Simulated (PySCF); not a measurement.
Delta-SCF ions had no search for a lower state. Excitations are Tamm–Dancoff values on a coarser integration grid. The basis has no diffuse functions, so Rydberg states are missing or too high.

# C₄H₄N₂, SMILES `c1cnccn1` (charge 0, multiplicity 1)

The numbers are results of PBE0-D3(BJ)/def2-TZVP (PySCF), not measurements.

```yaml
HOMO: -7.30 eV
dipole_moment: 0.00 D
HOMO–LUMO gap: 5.77 eV
LUMO: -1.53 eV
S1 excitation (TDA): 4.06 eV
S1 oscillator strength: 0.006
brightest of the four lowest singlets (TDA): 5.72 eV
T1 excitation (TDA): 3.28 eV
S1–T1 gap (TDA): 0.77 eV
vertical ionisation energy (Delta-SCF): 9.47 eV
adiabatic ionisation energy (no zero-point term): 9.10 eV
hole reorganisation energy (four-point): 0.728 eV
total_energy: -264.1103 Ha
cost: about 6 core-minutes (a rough figure)
```

```xyz
10

C     -1.2158     0.5205    -0.0305
C     -1.0105    -0.8524    -0.0031
N      0.2061    -1.3812     0.0275
C      1.2158    -0.5205     0.0305
C      1.0104     0.8524     0.0031
N     -0.2061     1.3812    -0.0275
H     -2.2202     0.9330    -0.0553
H     -1.8506    -1.5406    -0.0061
H      2.2202    -0.9330     0.0553
H      1.8506     1.5406     0.0061
```
